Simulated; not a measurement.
The numbers below are computed, except where a source is named.
Polarisability of the einsteinium ion Es+, [Rn] 5f11 7s1, at imaginary frequency. Level of theory: scalar-relativistic Kohn-Sham, LB94 model potential, spin-unpolarised, spherical densities, finite nucleus; Fermi nuclear charge, rms radius 5.85 fm (estimated from 0.836 A^(1/3) + 0.57 fm) (a radial shooting solver on a logarithmic mesh with Libxc functionals). Response by self-consistent Sternheimer equations with the Hartree and adiabatic LDA kernel, the relativistic mass of each level held fixed and spin-orbit coupling left out.

w (hartree)  alpha1(iw) (bohr^3)
0.00266                    35.08
0.0143                     34.96
0.0360                     34.29
0.0697                     32.34
0.118                      28.44
0.186                      22.90
0.280                      17.15
0.413                      12.43
0.605                      8.989
0.892                      6.443
1.35                       4.391
2.12                       2.693
3.59                       1.391
6.94                      0.5362
17.5                      0.1197

Static values: alpha1 = 35.09 bohr^3 (5.199 angstrom^3; uncoupled 61.81). C6 = 292.1, triple-dipole C9 = 6631 atomic units. One-pole (London) frequency 4 C6 / (3 alpha1^2) = 0.316 hartree, against 0.519 for minus the highest occupied eigenvalue.

The run behind this took 4.3 s of wall time on one thread (processor not recorded).
